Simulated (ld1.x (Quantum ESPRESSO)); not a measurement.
# Transferability test, RRKJ potential for lithium

```
Element                 : Li (Z = 3)
Generator               : ld1.x (Quantum ESPRESSO) 7.5
Type                    : norm-conserving RRKJ (Kleinman–Bylander form)
Functional              : PBE
Relativity              : non-relativistic
Frozen core             : [He]
Valence charge          : 1
Reference configuration : 2s0.75 2p0.25
Partial waves           : 2p (bound): rc 4.20 bohr; 3d channel at 0.05 Ry: rc 3.90 bohr; 2s (bound): rc 2.65 bohr
Local potential         : the s channel
Core correction         : a·sin(br)/r model core inside 1.35 bohr
```

Energies are relative to the spin-unpolarised reference configuration 2s0.75 2p0.25; without spin polarisation the order of configurations can differ from experiment.

```
valence configuration  charge  ΔE all-electron (eV)  error AE − PS (meV)
              2s1 2p0       0                -0.446                 -0.5
            2s0.5 2p0    +0.5                 1.602                 +2.3
              2s0 2p1       0                 1.340                 -5.5
```

Levels in the configuration 2s1 2p0:

| level | all-electron (eV) | pseudo (eV) |
| --- | --- | --- |
| 2s | -2.874 | -2.872 |

The calculation behind this took 2.6 s (wall time) on one thread (processor not recorded).
